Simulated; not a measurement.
Born–Oppenheimer molecular dynamics of CH$_{7}$BFNO (12 atoms, charge 0, multiplicity 1). It starts at the highest image of a converged band, a first-order saddle point between two minima.

Computed with RKS PBE0/def2-SVP.

```yaml
ensemble: NVE (velocity Verlet)
time_step: 0.5 fs
steps_asked: 200
starting_velocities_drawn_for: 300 K
seed: 5408
```

First frame:

```xyz
12
Properties=species:S:1:pos:R:3
B 0.107 0.457 0.052
O -0.165 -0.248 1.486
H -1.033 -0.673 1.464
C 1.494 0.013 -0.572
H 1.479 -1.056 -0.838
H 1.707 0.578 -1.494
H 2.339 0.167 0.119
F -1.032 0.232 -0.703
N 0.018 1.868 0.734
H 0.873 2.414 0.790
H -0.738 2.450 0.382
H -0.247 0.902 1.656
```

Q: What does the run give?

A: All steps were run.

| Item | Value |
| --- | --- |
| steps done | 200 |
| time covered | 100 fs |
| mean temperature over the second half | 459 K |
| spread of the potential energy over the second half | 2.7 meV per atom |
| mean potential energy of the second half above the start | -17.1 meV per atom |

The conserved energy stayed within 0.18 meV per atom of its start (net change 0.08 meV per atom), so the integration is sound. The kinetic energy rose, since the run started high on the potential surface and went downhill. It ends in pieces (CH5BFN + H2O), so much of that is their flight and rotation, not heat. A run of 0.1 ps of so small a system gives no equilibrium averages. The orbitals stay closed-shell, which can raise the energy where a bond breaks towards radicals; this wasn't checked here.

Q: What happens to the structure?

A: Between its relaxed ends the band would form O2–H12 and break B1–O2, N9–H12. These pairs go: O2–H12 1.17 → 0.97 Å, B1–O2 1.62 → 3.66 Å, N9–H12 1.36 → 4.11 Å. In the last frame they stand as after the step (other bonds may differ from the relaxed reactants and products). It ends as CH5BFN + H2O. Pairs count as bonded within 1.25 times the sum of covalent radii (0.12 Å more for H–H). Another seed would give other details.

Q: How do temperature and energy run in time?

A: 
| time (fs) | T (K) | potential energy less start (eV) | conserved less start (meV/atom) |
| --- | --- | --- | --- |
| 0 | 300 | 0.000 | 0.00 |
| 5 | 204 | 0.125 | 0.09 |
| 10 | 322 | -0.028 | 0.08 |
| 15 | 334 | -0.043 | 0.12 |
| 20 | 316 | -0.019 | 0.14 |
| 25 | 355 | -0.070 | 0.11 |
| 30 | 355 | -0.069 | 0.10 |
| 35 | 426 | -0.162 | 0.09 |
| 40 | 419 | -0.153 | 0.13 |
| 45 | 394 | -0.119 | 0.16 |
| 50 | 434 | -0.171 | 0.13 |
| 55 | 436 | -0.174 | 0.11 |
| 60 | 490 | -0.245 | 0.07 |
| 65 | 475 | -0.226 | 0.06 |
| 70 | 502 | -0.261 | 0.07 |
| 75 | 494 | -0.250 | 0.11 |
| 80 | 443 | -0.183 | 0.14 |
| 85 | 441 | -0.181 | 0.12 |
| 90 | 442 | -0.182 | 0.08 |
| 95 | 457 | -0.202 | 0.06 |
| 100 | 432 | -0.169 | 0.08 |

Time of the run: 9 min on 2 threads of Arm Neoverse V2 (shared host), peak memory 0.21 GiB.
